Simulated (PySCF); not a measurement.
# Radial density of Po (polonium, neutral)

B3LYP, [Xe] 4f14 5d10 6s1 6p5, high-spin 3P determinant (an excited configuration). Computed with PySCF 2.14 in aug-cc-pVTZ-DK3 (9s8p6d3f, 84 functions), with scalar relativity by spin-free X2C-1e.

```
r (bohr)  4πr²ρ (e/bohr)  4πr²(ρα − ρβ)
  0.0147           110.1         0.0060
  0.0247           110.1         0.0153
  0.0416           156.7         0.0287
  0.0699           134.1        -0.0065
   0.118           145.9         0.0535
   0.198           102.0         0.0013
   0.333           103.2         0.0822
   0.560           44.12         0.1675
   0.942           24.29        -0.0168
    1.58           7.104         0.9411
    2.66           2.579         0.7625
    4.48          0.4104         0.0477
    7.54        0.009017        -0.0009
```

Densities and radii are taken from the X2C orbitals without a picture-change correction, which distorts them close to the nucleus.

Spin-orbit coupling, absent here, splits the open shell strongly.

(1) Where is the radial spin density 4πr²(ρα − ρβ) most negative, and why is it negative at all?

Results:

(1) Around r = 0.942 bohr, down to -0.0168 e/bohr: exchange with the open shell polarises the paired shells in an unrestricted calculation.
